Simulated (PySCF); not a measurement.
PySCF input file for CH9NSi4, SMILES [SiH2]1N=C[SiH2][Si@@H]1[SiH3], PBE/def2-TZVP. Geometry: PBE-D3(BJ)/def2-SVP. The structure was generated by enumeration; whether it is a known compound was not checked.

```python
import numpy as np
from pyscf import gto, scf, dft, lo
from pyscf.data import radii

mol = gto.M(
    atom='''
    Si   -2.48696960   -0.95036491   -0.53176576
    Si   -0.71971484   -0.15941638    0.78702244
    Si    1.27844787   -1.31144227    0.31819004
    C     2.30575941    0.16074104   -0.44596684
    N     1.87559876    1.36111191   -0.57554141
    Si    0.23345871    1.84924337   -0.05399936
    H    -2.89538898   -2.34528086   -0.13929087
    H    -2.01891774   -0.96700025   -1.96306358
    H    -3.68948548   -0.05022209   -0.42781127
    H    -1.03217302   -0.12400465    2.25924058
    H     2.00354672   -1.88013709    1.51139680
    H     1.14882353   -2.40800045   -0.70917570
    H     3.34575143   -0.05754967   -0.79989127
    H     0.37781794    2.94881094    0.96113289
    H    -0.47683198    2.39887679   -1.26020935
    ''',
    basis='def2-TZVP',
    charge=0,
    spin=0,
    max_memory=1600,
    verbose=4,
)
mf = dft.RKS(mol, xc='pbe').density_fit(auxbasis='def2-universal-jkfit')
mf.grids.level = 3
mf.conv_tol = 1e-10
mf.max_cycle = 100
mf.kernel()
mf.analyze()

dm = mf.make_rdm1()
dma, dmb = (dm[0], dm[1]) if dm.ndim == 3 else (dm / 2, dm / 2)
S, Zs, sl = mol.intor('int1e_ovlp'), mol.atom_charges(), mol.aoslice_by_atom()[:, 2:]
def atom_sum(d, blocks=sl):
    return np.array([d[p0:p1].sum() for p0, p1 in blocks])
pop = {'Mulliken': (atom_sum(np.diag(dma @ S)), atom_sum(np.diag(dmb @ S)))}
for name, c in (('lowdin', lo.orth_ao(mol, 'lowdin', pre_orth_ao=None)), ('meta_lowdin', lo.orth_ao(mol, 'meta_lowdin'))):
    c = S @ c
    pop[name] = (atom_sum(np.diag(c.T @ dma @ c)), atom_sum(np.diag(c.T @ dmb @ c)))
orbo = mf.mo_coeff[:, mf.mo_occ > 0]
c = S @ lo.vec_lowdin(lo.iao.iao(mol, orbo), S)
ref = lo.iao.reference_mol(mol).aoslice_by_atom()[:, 2:]
pop['IAO'] = (atom_sum(np.diag(c.T @ dma @ c), ref), atom_sum(np.diag(c.T @ dmb @ c), ref))
for name, (a, b) in pop.items():
    print(name, 'charges', (Zs - a - b).round(4), 'spin', (a - b).round(4))
PS, RS = (dma + dmb) @ S, (dma - dmb) @ S
mayer = np.array([[(PS[a:b, c:d] * PS[c:d, a:b].T + RS[a:b, c:d] * RS[c:d, a:b].T).sum() for c, d in sl] for a, b in sl])
c = S @ lo.orth_ao(mol, 'lowdin', pre_orth_ao=None)
wa, wb = c.T @ dma @ c, c.T @ dmb @ c
wiberg = np.array([[2 * (wa[a:b, e:f]**2 + wb[a:b, e:f]**2).sum() for e, f in sl] for a, b in sl])
for i in range(mol.natm):
    for j in range(i):
        if max(mayer[i, j], wiberg[i, j]) > 0.1:
            print(f'bond order {mol.atom_symbol(j)}{j + 1}-{mol.atom_symbol(i)}{i + 1}: Mayer {mayer[i, j]:.3f}, Wiberg (Lowdin) {wiberg[i, j]:.3f}')
# multipoles about the centre of nuclear charge
Zn = np.array([gto.charge(mol.atom_pure_symbol(i)) for i in range(mol.natm)])
O = Zn @ mol.atom_coords() / Zn.sum()
R = mol.atom_coords() - O
with mol.with_common_orig(O):
    r, rr = mol.intor('int1e_r'), mol.intor('int1e_rr').reshape(3, 3, mol.nao, mol.nao)
dip = (Zs @ R - np.einsum('xij,ij->x', r, dma + dmb)) * 2.541746473
q2 = np.einsum('a,ax,ay->xy', Zs, R, R) - np.einsum('xyij,ij->xy', rr, dma + dmb)
quad = (1.5 * q2 - 0.5 * np.trace(q2) * np.eye(3)) * 1.3450342
print('dipole / D', dip.round(4), 'traceless quadrupole (Buckingham) / D A', quad.round(4))
# charges fitted to the electrostatic potential on shells of 1.4 to 2.0 van der Waals radii
rv = radii.VDW[Zn]
leb = dft.LebedevGrid.MakeAngularGrid(50)[:, :3]
pts = np.vstack([p for s in (1.4, 1.6, 1.8, 2.0) for i in range(mol.natm) for p in [mol.atom_coord(i) + s * rv[i] * leb]
                 for p in [p[(np.linalg.norm(p[:, None] - mol.atom_coords(), axis=2) >= s * rv - 1e-6).all(1)]]])
A = 1 / np.linalg.norm(pts[:, None] - mol.atom_coords(), axis=2)
V = A @ Zs - np.hstack([np.einsum('gij,ij->g', mol.intor('int1e_grids', grids=p), dma + dmb) for p in np.array_split(pts, 40)])
n = mol.natm
esp = np.linalg.solve(np.block([[A.T @ A, np.ones((n, 1))], [np.ones((1, n)), np.zeros((1, 1))]]), np.r_[A.T @ V, mol.charge])[:n]
print('ESP charges', esp.round(4))
```

Log of the run:

```
[...]
MO #263 energy= 22.1196491950666   occ= 0
MO #264 energy= 31.7309715365806   occ= 0
 ** Mulliken pop on meta-lowdin orthogonal AOs  **
 ** Mulliken pop  **
pop of  0 Si 1s           1.99998
pop of  0 Si 2s           1.99956
pop of  0 Si 3s           1.13892
pop of  0 Si 4s           0.00274
pop of  0 Si 5s           0.00022
pop of  0 Si 2px          1.99978
pop of  0 Si 2py          1.99978
pop of  0 Si 2pz          1.99978
pop of  0 Si 3px          0.87274
pop of  0 Si 3py          0.87286
pop of  0 Si 3pz          0.86885
pop of  0 Si 4px          0.00653
pop of  0 Si 4py          0.00688
pop of  0 Si 4pz          0.00738
pop of  0 Si 5px          0.00035
pop of  0 Si 5py          0.00048
pop of  0 Si 5pz          0.00028
pop of  0 Si 6px          0.00006
pop of  0 Si 6py          0.00007
pop of  0 Si 6pz          0.00006
pop of  0 Si 3dxy         0.00563
pop of  0 Si 3dyz         0.00238
pop of  0 Si 3dz^2        0.00448
pop of  0 Si 3dxz         0.00517
pop of  0 Si 3dx2-y2      0.00391
pop of  0 Si 4dxy         0.00176
pop of  0 Si 4dyz         0.00027
pop of  0 Si 4dz^2        0.00234
pop of  0 Si 4dxz         0.00051
pop of  0 Si 4dx2-y2      0.00114
pop of  0 Si 4f-3         0.00063
pop of  0 Si 4f-2         0.00017
pop of  0 Si 4f-1         0.00008
pop of  0 Si 4f+0         0.00058
pop of  0 Si 4f+1         0.00064
pop of  0 Si 4f+2         0.00006
pop of  0 Si 4f+3         0.00025
pop of  1 Si 1s           1.99998
pop of  1 Si 2s           1.99957
pop of  1 Si 3s           1.17400
pop of  1 Si 4s           0.00156
pop of  1 Si 5s           0.00025
pop of  1 Si 2px          1.99978
pop of  1 Si 2py          1.99979
pop of  1 Si 2pz          1.99978
pop of  1 Si 3px          0.93758
pop of  1 Si 3py          0.98929
pop of  1 Si 3pz          0.92514
pop of  1 Si 4px          0.00476
pop of  1 Si 4py          0.00390
pop of  1 Si 4pz          0.00440
pop of  1 Si 5px          0.00029
pop of  1 Si 5py          0.00032
pop of  1 Si 5pz          0.00023
pop of  1 Si 6px          0.00004
pop of  1 Si 6py          0.00004
pop of  1 Si 6pz          0.00006
pop of  1 Si 3dxy         0.00400
pop of  1 Si 3dyz         0.00319
pop of  1 Si 3dz^2        0.00459
pop of  1 Si 3dxz         0.00415
pop of  1 Si 3dx2-y2      0.00204
pop of  1 Si 4dxy         0.00092
pop of  1 Si 4dyz         0.00029
pop of  1 Si 4dz^2        0.00238
pop of  1 Si 4dxz         0.00093
pop of  1 Si 4dx2-y2      0.00091
pop of  1 Si 4f-3         0.00077
pop of  1 Si 4f-2         0.00026
pop of  1 Si 4f-1         0.00007
pop of  1 Si 4f+0         0.00092
pop of  1 Si 4f+1         0.00054
pop of  1 Si 4f+2         0.00024
pop of  1 Si 4f+3         0.00029
pop of  2 Si 1s           1.99998
pop of  2 Si 2s           1.99957
pop of  2 Si 3s           1.14670
pop of  2 Si 4s           0.00251
pop of  2 Si 5s           0.00025
pop of  2 Si 2px          1.99978
pop of  2 Si 2py          1.99978
pop of  2 Si 2pz          1.99978
pop of  2 Si 3px          0.84016
pop of  2 Si 3py          0.83137
pop of  2 Si 3pz          0.86066
pop of  2 Si 4px          0.00518
pop of  2 Si 4py          0.00621
pop of  2 Si 4pz          0.00632
pop of  2 Si 5px          0.00041
pop of  2 Si 5py          0.00066
pop of  2 Si 5pz          0.00040
pop of  2 Si 6px          0.00006
pop of  2 Si 6py          0.00008
pop of  2 Si 6pz          0.00007
pop of  2 Si 3dxy         0.00514
pop of  2 Si 3dyz         0.00635
pop of  2 Si 3dz^2        0.00396
pop of  2 Si 3dxz         0.00302
pop of  2 Si 3dx2-y2      0.00346
pop of  2 Si 4dxy         0.00111
pop of  2 Si 4dyz         0.00221
pop of  2 Si 4dz^2        0.00038
pop of  2 Si 4dxz         0.00148
pop of  2 Si 4dx2-y2      0.00120
pop of  2 Si 4f-3         0.00040
pop of  2 Si 4f-2         0.00057
pop of  2 Si 4f-1         0.00043
pop of  2 Si 4f+0         0.00011
pop of  2 Si 4f+1         0.00029
pop of  2 Si 4f+2         0.00039
pop of  2 Si 4f+3         0.00021
pop of  3 C 1s            1.99986
pop of  3 C 2s            1.09141
pop of  3 C 3s            0.00387
pop of  3 C 4s            0.00127
pop of  3 C 5s            0.00019
pop of  3 C 2px           1.08209
pop of  3 C 2py           1.01894
pop of  3 C 2pz           0.90529
pop of  3 C 3px           0.00257
pop of  3 C 3py           0.00729
pop of  3 C 3pz           0.00221
pop of  3 C 4px           0.00064
pop of  3 C 4py           0.00216
pop of  3 C 4pz           0.00041
pop of  3 C 3dxy          0.00276
pop of  3 C 3dyz          0.00153
pop of  3 C 3dz^2         0.00108
pop of  3 C 3dxz          0.00131
pop of  3 C 3dx2-y2       0.00198
pop of  3 C 4dxy          0.00019
pop of  3 C 4dyz          0.00021
pop of  3 C 4dz^2         0.00023
pop of  3 C 4dxz          0.00021
pop of  3 C 4dx2-y2       0.00049
pop of  3 C 4f-3          0.00030
pop of  3 C 4f-2          0.00022
pop of  3 C 4f-1          0.00033
pop of  3 C 4f+0          0.00036
pop of  3 C 4f+1          0.00024
pop of  3 C 4f+2          0.00029
pop of  3 C 4f+3          0.00064
pop of  4 N 1s            1.99989
pop of  4 N 2s            1.44497
pop of  4 N 3s            0.00677
pop of  4 N 4s            0.00129
pop of  4 N 5s            0.00011
pop of  4 N 2px           1.36343
pop of  4 N 2py           1.36338
pop of  4 N 2pz           1.17971
pop of  4 N 3px           0.00640
pop of  4 N 3py           0.00648
pop of  4 N 3pz           0.00337
pop of  4 N 4px           0.00066
pop of  4 N 4py           0.00043
pop of  4 N 4pz           0.00032
pop of  4 N 3dxy          0.00195
pop of  4 N 3dyz          0.00173
pop of  4 N 3dz^2         0.00216
pop of  4 N 3dxz          0.00148
pop of  4 N 3dx2-y2       0.00313
pop of  4 N 4dxy          0.00013
pop of  4 N 4dyz          0.00005
pop of  4 N 4dz^2         0.00027
pop of  4 N 4dxz          0.00035
pop of  4 N 4dx2-y2       0.00035
pop of  4 N 4f-3          0.00034
pop of  4 N 4f-2          0.00011
pop of  4 N 4f-1          0.00021
pop of  4 N 4f+0          0.00014
pop of  4 N 4f+1          0.00011
pop of  4 N 4f+2          0.00002
pop of  4 N 4f+3          0.00048
pop of  5 Si 1s           1.99998
pop of  5 Si 2s           1.99957
pop of  5 Si 3s           1.11137
pop of  5 Si 4s           0.00369
pop of  5 Si 5s           0.00028
pop of  5 Si 2px          1.99978
pop of  5 Si 2py          1.99979
pop of  5 Si 2pz          1.99979
pop of  5 Si 3px          0.64081
pop of  5 Si 3py          0.86498
pop of  5 Si 3pz          0.85403
pop of  5 Si 4px          0.00998
pop of  5 Si 4py          0.00710
pop of  5 Si 4pz          0.00836
pop of  5 Si 5px          0.00106
pop of  5 Si 5py          0.00029
pop of  5 Si 5pz          0.00047
pop of  5 Si 6px          0.00010
pop of  5 Si 6py          0.00007
pop of  5 Si 6pz          0.00007
pop of  5 Si 3dxy         0.00938
pop of  5 Si 3dyz         0.00713
pop of  5 Si 3dz^2        0.00424
pop of  5 Si 3dxz         0.00806
pop of  5 Si 3dx2-y2      0.00713
pop of  5 Si 4dxy         0.00119
pop of  5 Si 4dyz         0.00250
pop of  5 Si 4dz^2        0.00068
pop of  5 Si 4dxz         0.00135
pop of  5 Si 4dx2-y2      0.00185
pop of  5 Si 4f-3         0.00027
pop of  5 Si 4f-2         0.00064
pop of  5 Si 4f-1         0.00044
pop of  5 Si 4f+0         0.00017
pop of  5 Si 4f+1         0.00019
pop of  5 Si 4f+2         0.00057
pop of  5 Si 4f+3         0.00026
pop of  6 H 1s            1.05022
pop of  6 H 2s            0.00314
pop of  6 H 3s            0.00048
pop of  6 H 2px           0.00023
pop of  6 H 2py           0.00247
pop of  6 H 2pz           0.00024
pop of  7 H 1s            1.05038
pop of  7 H 2s            0.00297
pop of  7 H 3s            0.00047
pop of  7 H 2px           0.00028
pop of  7 H 2py           0.00001
pop of  7 H 2pz           0.00261
pop of  8 H 1s            1.05064
pop of  8 H 2s            0.00309
pop of  8 H 3s            0.00047
pop of  8 H 2px           0.00183
pop of  8 H 2py           0.00106
pop of  8 H 2pz           0.00003
pop of  9 H 1s            1.02251
pop of  9 H 2s            0.00301
pop of  9 H 3s            0.00028
pop of  9 H 2px           0.00012
pop of  9 H 2py           0.00003
pop of  9 H 2pz           0.00211
pop of  10 H 1s           1.04656
pop of  10 H 2s           0.00321
pop of  10 H 3s           0.00044
pop of  10 H 2px          0.00068
pop of  10 H 2py          0.00040
pop of  10 H 2pz          0.00174
pop of  11 H 1s           1.05010
pop of  11 H 2s           0.00307
pop of  11 H 3s           0.00050
pop of  11 H 2px          0.00007
pop of  11 H 2py          0.00145
pop of  11 H 2pz          0.00132
pop of  12 H 1s           0.87712
pop of  12 H 2s           0.00477
pop of  12 H 3s           0.00294
pop of  12 H 2px          0.00078
pop of  12 H 2py          0.00016
pop of  12 H 2pz          0.00018
pop of  13 H 1s           1.05713
pop of  13 H 2s           0.00341
pop of  13 H 3s           0.00063
pop of  13 H 2px          0.00015
pop of  13 H 2py          0.00170
pop of  13 H 2pz          0.00149
pop of  14 H 1s           1.06032
pop of  14 H 2s           0.00328
pop of  14 H 3s           0.00068
pop of  14 H 2px          0.00067
pop of  14 H 2py          0.00043
pop of  14 H 2pz          0.00225
 [note: PySCF takes these on meta-Lowdin orbitals]
 ** Mulliken atomic charges  **
charge of    0Si =      0.19270
charge of    1Si =     -0.06728
charge of    2Si =      0.26937
charge of    3C =     -0.13055
charge of    4N =     -0.39024
charge of    5Si =      0.45237
charge of    6H =     -0.05678
charge of    7H =     -0.05672
charge of    8H =     -0.05712
charge of    9H =     -0.02808
charge of   10H =     -0.05304
charge of   11H =     -0.05652
charge of   12H =      0.11405
charge of   13H =     -0.06451
charge of   14H =     -0.06764
Dipole moment(X, Y, Z, Debye): -0.22450, -0.87317,  0.44484
Mulliken charges [ 0.019  -0.0523  0.0615 -0.0806 -0.2104  0.2095 -0.0076 -0.0063 -0.0087
  0.0011 -0.0051 -0.0059  0.1141 -0.0138 -0.0145] spin [0. 0. 0. 0. 0. 0. 0. 0. 0. 0. 0. 0. 0. 0. 0.]
lowdin charges [ 0.0857 -0.0346  0.1668 -0.3434 -0.001   0.14   -0.024  -0.0192 -0.024
 -0.0028 -0.0147 -0.0134  0.1262 -0.0212 -0.0202] spin [0. 0. 0. 0. 0. 0. 0. 0. 0. 0. 0. 0. 0. 0. 0.]
meta_lowdin charges [ 0.1927 -0.0673  0.2694 -0.1306 -0.3902  0.4524 -0.0568 -0.0567 -0.0571
 -0.0281 -0.053  -0.0565  0.114  -0.0645 -0.0676] spin [0. 0. 0. 0. 0. 0. 0. 0. 0. 0. 0. 0. 0. 0. 0.]
IAO charges [ 0.2785 -0.0653  0.3605 -0.1829 -0.4578  0.5679 -0.0828 -0.0835 -0.083
 -0.0488 -0.0778 -0.0816  0.1409 -0.0905 -0.0939] spin [0. 0. 0. 0. 0. 0. 0. 0. 0. 0. 0. 0. 0. 0. 0.]
bond order Si1-Si2: Mayer 0.966, Wiberg (Lowdin) 1.170
bond order Si1-Si3: Mayer 0.036, Wiberg (Lowdin) 0.111
bond order Si2-Si3: Mayer 0.967, Wiberg (Lowdin) 1.078
bond order Si2-C4: Mayer 0.004, Wiberg (Lowdin) 0.122
bond order Si3-C4: Mayer 0.921, Wiberg (Lowdin) 1.089
bond order Si2-N5: Mayer 0.044, Wiberg (Lowdin) 0.100
bond order Si3-N5: Mayer 0.075, Wiberg (Lowdin) 0.220
bond order C4-N5: Mayer 1.913, Wiberg (Lowdin) 2.353
bond order Si1-Si6: Mayer 0.032, Wiberg (Lowdin) 0.101
bond order Si2-Si6: Mayer 0.894, Wiberg (Lowdin) 1.036
bond order Si3-Si6: Mayer 0.038, Wiberg (Lowdin) 0.180
bond order C4-Si6: Mayer 0.079, Wiberg (Lowdin) 0.315
bond order N5-Si6: Mayer 1.078, Wiberg (Lowdin) 1.278
bond order Si1-H7: Mayer 0.932, Wiberg (Lowdin) 0.955
bond order Si1-H8: Mayer 0.934, Wiberg (Lowdin) 0.951
bond order Si1-H9: Mayer 0.933, Wiberg (Lowdin) 0.955
bond order Si2-H10: Mayer 0.911, Wiberg (Lowdin) 0.894
bond order Si3-H11: Mayer 0.919, Wiberg (Lowdin) 0.918
bond order Si3-H12: Mayer 0.918, Wiberg (Lowdin) 0.916
bond order C4-H13: Mayer 0.895, Wiberg (Lowdin) 0.864
bond order Si6-H14: Mayer 0.918, Wiberg (Lowdin) 0.925
bond order Si6-H15: Mayer 0.919, Wiberg (Lowdin) 0.924
dipole / D [-0.2245 -0.8732  0.4448] traceless quadrupole (Buckingham) / D A [[ 1.8297 -5.5509  0.321 ]
 [-5.5509 -2.4281  2.1751]
 [ 0.321   2.1751  0.5984]]
ESP charges [ 0.0022  0.04    0.0624  0.2533 -0.4493  0.2499 -0.0077 -0.0039 -0.0159
 -0.0245 -0.0395 -0.038   0.036  -0.0352 -0.0297]
```

The run converged.

Cost: roughly 60 core-seconds.
